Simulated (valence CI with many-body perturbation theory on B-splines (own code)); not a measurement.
Forbidden lines of Rf89+

Calculated by configuration interaction combined with many-body perturbation theory (CI+MBPT): five valence electrons over a frozen Dirac-Fock core [Ne], radial functions for each j: 11 s, 11 p, 10 d, 8 f, 5 g, 2 h, with the one-electron correlation potential Σ1, the two-electron term Σ2, the three-electron term Σ3, Breit, model QED; selected CI, second order for the rest, scaled by the run's own slope (own B-spline code, finite nucleus).

The last digits are not significant, and no measured levels were compared; by estimate large intervals hold to a few tenths of a per cent, small ones and those within an open d or f shell to about a per cent. Among the levels kept, up to 3600 cm⁻¹ of a level comes from second order outside the variational space, and about a tenth of that is noise between levels of different J, which matters for small intervals.

Lines 1 to 50 of 52 in falling wavelength, among levels below 5241.1 eV, chosen from the decays that carry over 1 % of a level's rate. Wavelengths and rates use the calculated energies. Electric multipoles are in the length gauge, E1 and E2 with the static RPA response of the core. Weak lines are less certain than strong ones. Lines between different terms over intervals too small for the method are left out, as are lines whose strength nearly cancels.

Levels are named by their leading jj configuration (3d3/2^4 stands for four electrons in 3d with j = 3/2), which in mixed levels can hold well under half, so a name can repeat and another be missing. Letters in brackets count levels of one name in rising energy.

```tsv
λ vac (nm)	Upper	Lower	Type	A (s⁻¹)	Branch %
3.178	(3s^2 3p1/2 3p3/2 3d5/2) J=9/2	(3s^2 3p1/2 3p3/2 3d3/2) J=7/2	M1	3.32e+08	8.7
0.6465	(3s^2 3p3/2^2 3d5/2) J=7/2	(3s^2 3p1/2 3p3/2 3d5/2) J=7/2 [b]	M1	5.51e+09	3.1
0.6459	(3s^2 3p3/2^2 3d5/2) J=9/2	(3s^2 3p1/2 3p3/2 3d5/2) J=7/2 [b]	M1	1.78e+10	11.1
0.6458	(3s^2 3p1/2 3p3/2 3d5/2) J=7/2 [a]	(3s^2 3p1/2^2 3d5/2) J=5/2	M1	3.62e+10	84.3
0.6458	(3s^2 3p1/2 3p3/2 3d5/2) J=7/2 [a]	(3s^2 3p1/2^2 3d5/2) J=5/2	E2	4.54e+08	1.1
0.6437	(3s^2 3p3/2^2 3d5/2) J=9/2	(3s^2 3p1/2 3p3/2 3d5/2) J=5/2 [b]	E2	1.61e+09	1.0
0.6399	(3s^2 3p1/2 3p3/2 3d5/2) J=9/2	(3s^2 3p1/2^2 3d5/2) J=5/2	E2	3.48e+09	91.1
0.6387	(3s^2 3p1/2 3p3/2 3d3/2) J=5/2 [a]	(3s^2 3p1/2^2 3d3/2) J=3/2	M1	2.04e+10	33.4
0.6387	(3s^2 3p1/2 3p3/2 3d3/2) J=5/2 [a]	(3s^2 3p1/2^2 3d3/2) J=3/2	E2	1.69e+09	2.8
0.6385	(3s^2 3p1/2 3p3/2 3d5/2) J=3/2 [a]	(3s^2 3p1/2^2 3d5/2) J=5/2	M1	2.17e+10	1.3
0.6368	(3s^2 3p1/2 3p3/2 3d5/2) J=5/2 [a]	(3s^2 3p1/2^2 3d5/2) J=5/2	M1	2.33e+10	1.7
0.6367	(3s^2 3p3/2^2 3d5/2) J=7/2	(3s^2 3p1/2 3p3/2 3d5/2) J=5/2 [a]	M1	3.00e+10	17.1
0.6363	(3s^2 3p1/2 3p3/2^2) J=3/2	(3s^2 3p1/2^2 3p3/2) J=3/2	M1	6.19e+10	97.0
0.6363	(3s^2 3p1/2 3p3/2^2) J=3/2	(3s^2 3p1/2^2 3p3/2) J=3/2	E2	1.88e+09	2.9
0.6362	(3s^2 3p3/2^2 3d5/2) J=5/2 [a]	(3s^2 3p1/2 3p3/2 3d5/2) J=1/2	E2	1.72e+09	1.1
0.6356	(3s^2 3p1/2 3p3/2 3d3/2) J=1/2 [b]	(3s^2 3p1/2^2 3d3/2) J=3/2	M1	2.67e+10	1.1
0.6351	(3s^2 3p3/2^2 3d5/2) J=5/2 [a]	(3s^2 3p1/2 3p3/2 3d5/2) J=3/2 [b]	M1	2.23e+10	14.7
0.6351	(3s^2 3p3/2^2 3d5/2) J=5/2 [a]	(3s^2 3p1/2 3p3/2 3d5/2) J=3/2 [b]	E2	1.77e+09	1.2
0.6350	(3s^2 3p3/2^2 3d5/2) J=7/2	(3s^2 3p1/2 3p3/2 3d5/2) J=3/2 [a]	E2	2.45e+09	1.4
0.6346	(3s^2 3p3/2^3) J=3/2	(3s^2 3p1/2 3p3/2^2) J=1/2	M1	1.55e+10	5.4
0.6337	(3s^2 3p3/2^2 3d5/2) J=7/2	(3s^2 3p1/2 3p3/2 3d5/2) J=9/2	M1	7.25e+09	4.1
0.6337	(3s^2 3p3/2^2 3d5/2) J=7/2	(3s^2 3p1/2 3p3/2 3d5/2) J=9/2	E2	3.13e+09	1.8
0.6332	(3s^2 3p1/2 3p3/2 3d3/2) J=7/2	(3s^2 3p1/2^2 3d3/2) J=3/2	E2	3.94e+09	37.7
0.6331	(3s^2 3p3/2^2 3d5/2) J=9/2	(3s^2 3p1/2 3p3/2 3d5/2) J=9/2	M1	2.56e+10	16.0
0.6331	(3s^2 3p3/2^2 3d5/2) J=9/2	(3s^2 3p1/2 3p3/2 3d5/2) J=9/2	E2	3.50e+09	2.2
0.6312	(3s^2 3p1/2 3p3/2^2) J=5/2	(3s^2 3p1/2^2 3p3/2) J=3/2	M1	1.04e+10	24.7
0.6312	(3s^2 3p1/2 3p3/2^2) J=5/2	(3s^2 3p1/2^2 3p3/2) J=3/2	E2	6.67e+09	15.9
0.6287	(3s^2 3p3/2^2 3d5/2) J=1/2	(3s^2 3p1/2 3p3/2 3d5/2) J=3/2 [a]	M1	5.61e+10	4.6
0.6280	(3s^2 3p3/2^2 3d5/2) J=7/2	(3s^2 3p1/2 3p3/2 3d5/2) J=7/2 [a]	M1	1.98e+10	11.3
0.6275	(3s^2 3p3/2^2 3d5/2) J=9/2	(3s^2 3p1/2 3p3/2 3d5/2) J=7/2 [a]	M1	1.95e+10	12.2
0.6275	(3s^2 3p3/2^2 3d5/2) J=9/2	(3s^2 3p1/2 3p3/2 3d5/2) J=7/2 [a]	E2	2.92e+09	1.8
0.6266	(3s^2 3p3/2^3) J=3/2	(3s^2 3p1/2 3p3/2^2) J=5/2	M1	1.60e+10	5.6
0.6266	(3s^2 3p3/2^3) J=3/2	(3s^2 3p1/2 3p3/2^2) J=5/2	E2	1.04e+10	3.6
0.6233	(3s^2 3p1/2 3p3/2^2) J=1/2	(3s^2 3p1/2^2 3p3/2) J=3/2	M1	3.22e+10	81.5
0.6233	(3s^2 3p1/2 3p3/2^2) J=1/2	(3s^2 3p1/2^2 3p3/2) J=3/2	E2	5.02e+09	12.7
0.6216	(3s^2 3p3/2^3) J=3/2	(3s^2 3p1/2 3p3/2^2) J=3/2	M1	6.43e+10	22.6
0.6212	(3s^2 3p3/2^2 3d5/2) J=5/2 [a]	(3s^2 3p1/2 3p3/2 3d5/2) J=5/2 [a]	M1	4.17e+09	2.7
0.6196	(3s^2 3p3/2^2 3d5/2) J=5/2 [a]	(3s^2 3p1/2 3p3/2 3d5/2) J=3/2 [a]	M1	5.13e+09	3.4
0.6183	(3s^2 3p3/2^2 3d5/2) J=5/2 [a]	(3s^2 3p1/2 3p3/2 3d5/2) J=9/2	E2	4.77e+09	3.1
0.6129	(3s^2 3p3/2^2 3d5/2) J=5/2 [a]	(3s^2 3p1/2 3p3/2 3d5/2) J=7/2 [a]	M1	3.36e+10	22.1
0.4747	(3s 3p1/2^2 3p3/2 3d3/2) J=5/2 [a]	(3s^2 3p1/2^2 3p3/2) J=3/2	E2	7.34e+09	2.2
0.4726	(3s 3p1/2^2 3d3/2^2) J=3/2	(3s^2 3p1/2^2 3d3/2) J=3/2	E2	6.42e+09	3.3
0.4715	(3s 3p1/2^2 3p3/2 3d3/2) J=7/2	(3s^2 3p1/2^2 3p3/2) J=3/2	E2	1.19e+10	4.8
0.4696	(3s 3p1/2^2 3d3/2^2) J=5/2	(3s^2 3p1/2^2 3d3/2) J=3/2	E2	2.45e+10	9.4
0.4636	(3s 3p1/2^2 3d3/2^2) J=1/2	(3s^2 3p1/2^2 3d3/2) J=3/2	E2	1.82e+10	8.1
0.4052	(3s 3p1/2^2 3d3/2 3d5/2) J=5/2 [b]	(3s^2 3p1/2^2 3d3/2) J=3/2	E2	3.88e+10	1.8
0.4049	(3s 3p1/2^2 3d5/2^2) J=7/2	(3s^2 3p1/2^2 3d5/2) J=5/2	E2	8.12e+10	2.1
0.4041	(3s 3p1/2^2 3d3/2 3d5/2) J=7/2 [b]	(3s^2 3p1/2^2 3d3/2) J=3/2	E2	4.64e+10	2.2
0.4037	(3s 3p1/2^2 3d5/2^2) J=3/2	(3s^2 3p1/2^2 3d5/2) J=5/2	E2	6.81e+10	1.6
0.4034	(3s 3p1/2^2 3d3/2 3d5/2) J=3/2 [b]	(3s^2 3p1/2^2 3d3/2) J=3/2	E2	4.64e+10	2.1
```

Time and hardware: a run of the calculation behind this took 2.4 min on one thread of Arm Neoverse V2. The host was shared with other jobs, which can slow a run.
